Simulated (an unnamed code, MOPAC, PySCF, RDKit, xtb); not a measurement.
Dimer: AsH3 (SMILES [AsH3]) (first 4 atoms) with H4OSi (SMILES O[SiH3]); geometry from B3LYP-D3(BJ)/def2-TZVP.
(charge 0, multiplicity 1):
```xyz
10

As    -0.37087    -0.12669    -0.24454
H     -1.82746    -0.18720    -0.67451
H      0.14982    -0.50947    -1.62038
H     -0.25697     1.36492    -0.51510
O      0.74549    -1.33136     2.91455
Si     0.62260    -0.07275     3.97119
H      0.48654    -1.16334     1.99905
H      1.50757     1.05873     3.59256
H      1.02767    -0.59621     5.29146
H     -0.76562     0.45121     4.04750
```

| level | interaction energy (kcal/mol) | minus MP2/CBS(def2-TZVPPD, def2-QZVPPD) + ΔCCSD(T)/def2-SVPD | cost |
|---|---|---|---|
| UFF | 1.69 | 4.65 | - |
| AM1 | 0.06 | 3.02 | - |
| PM3 | 3.09 | 6.05 | - |
| PM6 | 0.86 | 3.82 | - |
| GFN1-xTB | -3.28 | -0.32 | - |
| HF/STO-3G (no counterpoise) | -2.28 | 0.68 | - |
| HF/3-21G (no counterpoise) | -2.03 | 0.93 | - |
| HF/6-31G* (no counterpoise) | -0.92 | 2.04 | - |
| HF/def2-SVPD | -0.66 | 2.30 | - |
| HF/def2-QZVPPD | -0.63 | 2.33 | - |
| SVWN5/def2-TZVPPD | -5.09 | -2.13 | ×0.7 |
| PBE/def2-TZVPPD | -2.83 | 0.13 | ×1 |
| PBE-D3(BJ)/def2-TZVPPD | -3.88 | -0.92 | ×1 |
| PBE-D4/def2-TZVPPD | -3.95 | -0.99 | ×1 |
| BLYP/def2-TZVPPD | -1.43 | 1.53 | ×1 |
| BLYP-D4/def2-TZVPPD | -3.54 | -0.58 | ×1 |
| revPBE/def2-TZVPPD | -1.45 | 1.51 | ×1 |
| r2SCAN-D3(BJ)/def2-TZVPPD | -3.20 | -0.24 | ×2 |
| r2SCAN-D4/def2-TZVPPD | -3.14 | -0.18 | ×2 |
| B97M-V/def2-TZVPPD | -3.06 | -0.10 | ×3 |
| B3LYP/3-21G (no counterpoise) | -3.99 | -1.03 | - |
| B3LYP/LANL2DZ (no counterpoise) | -3.19 | -0.23 | - |
| B3LYP/def2-TZVPPD | -1.78 | 1.18 | ×1 |
| B3LYP-D3(BJ)/def2-TZVPPD | -3.63 | -0.67 | ×1 |
| PBE0-D3(BJ)/def2-TZVPPD | -3.72 | -0.76 | ×1 |
| PBE0-D4/def2-TZVPPD | -3.70 | -0.74 | ×1 |
| BHLYP/def2-TZVPPD | -1.98 | 0.98 | ×1 |
| M06-2X/def2-TZVPPD | -2.82 | 0.14 | - |
| CAM-B3LYP/def2-TZVPPD | -2.29 | 0.67 | ×2 |
| CAM-B3LYP-D3(BJ)/def2-TZVPPD | -3.49 | -0.53 | ×2 |
| CAM-B3LYP-D4/def2-TZVPPD | -3.43 | -0.47 | ×2 |
| B2PLYP/def2-TZVPPD | -2.22 | 0.74 | ×3 |
| B2PLYP-D3(BJ)/def2-TZVPPD | -3.18 | -0.22 | ×3 |
| B2PLYP-D4/def2-TZVPPD | -3.06 | -0.10 | ×3 |
| MP2/def2-TZVPPD | -2.81 | 0.15 | ×0.8 |
| SCS-MP2/def2-SVPD | -1.91 | 1.05 | - |
| SCS-MP2/def2-TZVPPD | -2.21 | 0.76 | - |
| SCS-MP2/def2-QZVPPD | -2.39 | 0.57 | - |
| CCSD(T)/def2-SVPD | -2.30 | 0.66 | ×4 |
| MP2/CBS(def2-TZVPPD, def2-QZVPPD) + ΔCCSD(T)/def2-SVPD | -2.96 | 0.00 | ×8 |

 The comparison column counts from a level with limits of its own.

The rows run from -5.09 (SVWN5/def2-TZVPPD) to 3.09 kcal/mol (PM3). The dispersion term adds -1.05 in PBE-D3(BJ), -1.12 in PBE-D4, -2.11 in BLYP-D4. The 10 functionals in def2-TZVPPD without D3 or D4 span 3.67, from SVWN5 to BLYP.

Monomers are frozen at their geometry in the pair; levels with a basis set take the counterpoise correction. Rows marked so take none. RDKit's UFF carries no charges.

Correlated levels freeze the cores. Filled d and f shells under p-block atoms count as core. CBS: X⁻³ extrapolation of the correlation energy, Hartree–Fock from the larger set. Rows in 3-21G, 6-31G*, LANL2DZ, STO-3G carry no dispersion term and start afresh at each structure (6-31G* with six Cartesian d functions); the Pople sets are all-electron and without relativity. LANL2DZ brings its own core potentials from Na on. The state reached by AM1, PM3, PM6 isn't checked.

Programs: the unnamed code with Gaussian orbitals; MOPAC for AM1, PM3, PM6 (differences of heats of formation); PySCF for 3-21G rows, 6-31G* rows, LANL2DZ rows, M06-2X, STO-3G rows, the dispersion terms; RDKit for the force fields; xtb for the GFN methods. Each number belongs to the level named beside it.

Costs are rough ratios of core time to PBE/def2-TZVPPD (about 9 s over the structures, on one shared machine); a dash marks a level with no comparable run of its own.
